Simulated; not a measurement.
The numbers below are computed, except where a source is named.
Initial-state core-level shifts of the neptunium ion Np+ when its valence configuration changes from [Rn] 5f4 6d1 7s1. Code: a radial shooting solver on a logarithmic mesh with Libxc functionals. Model: Dirac Kohn-Sham, PBE, spin-unpolarised, spherical densities, point nucleus; open shells fill j = l - 1/2 first. Shifts are changes of the shell-averaged eigenvalues in eV (positive: less bound).

valence                  3d      4s      4d      6p
5f5 6d1              +5.532  +5.507  +5.501  +3.290
5f3 6d1 7s1 7p1      -7.705  -7.647  -7.633  -4.621
5f3.5 6d1.5 7s1      -2.471  -2.453  -2.446  -1.113
5f3 6d2 7s1          -5.079  -5.035  -5.020  -2.231
5f5 7s1              +4.445  +4.426  +4.417  +2.158
5f3 6d1 7s2          -6.743  -6.683  -6.669  -3.703
5f4 6d1 7p1          -0.965  -0.968  -0.968  -0.954
5f3.5 6d1 7s1 7p0.5  -3.732  -3.708  -3.702  -2.291
5f6                  +8.730  +8.707  +8.699  +4.949

Time and hardware: 10 timed runs behind this needed 0.29 to 0.33 s of wall time each (median 0.31 s), on one thread (processor not recorded).
